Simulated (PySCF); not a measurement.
Ligands exchanged one at a time, Si OCH3-I. Gas-phase values, no solvent. One relaxed conformer stands for each flexible species; it need not be the lowest. Strings in code marks are SMILES.

Calculation: B3LYP-D3(BJ)/def2-TZVP // PBE0-D3(BJ)/def2-SVP (PySCF 2.14.0). B3LYP has the VWN-RPA correlation part, as in Gaussian. Excitations are Tamm–Dancoff values on a coarser integration grid. The basis has no diffuse functions, so Rydberg states are missing or too high.

| species | S1 excitation (TDA) (eV) | HOMO (eV) | S1–T1 gap (TDA) (eV) | S1 oscillator strength |
|---|---|---|---|---|
| 1 of 4 OCH3 replaced by I | 6.24 | -7.35 | [?] | 0.018 |
| 2 of 4 OCH3 replaced by I (`CO[Si](I)(I)OC` (C–O–Si–I torsion 180°, I–Si–O–C torsion -62°)) | [?] | -7.27 | 0.46 | 0.030 |
| 3 of 4 OCH3 replaced by I (`CO[Si](I)(I)I` (C–O–Si–I torsion 60°)) | 4.17 | [?] | 0.32 | 0.000 |
| 4 of 4 OCH3 replaced by I (`I[Si](I)(I)I`) | 3.68 | -7.44 | – | 0.000 |

Question: Fill in the missing entries.

Answer: 
- 1 of 4 OCH3 replaced by I, S1–T1 gap (TDA) (eV): 0.48
- 2 of 4 OCH3 replaced by I (`CO[Si](I)(I)OC` (C–O–Si–I torsion 180°, I–Si–O–C torsion -62°)), S1 excitation (TDA) (eV): 5.02
- 3 of 4 OCH3 replaced by I (`CO[Si](I)(I)I` (C–O–Si–I torsion 60°)), HOMO (eV): -7.30
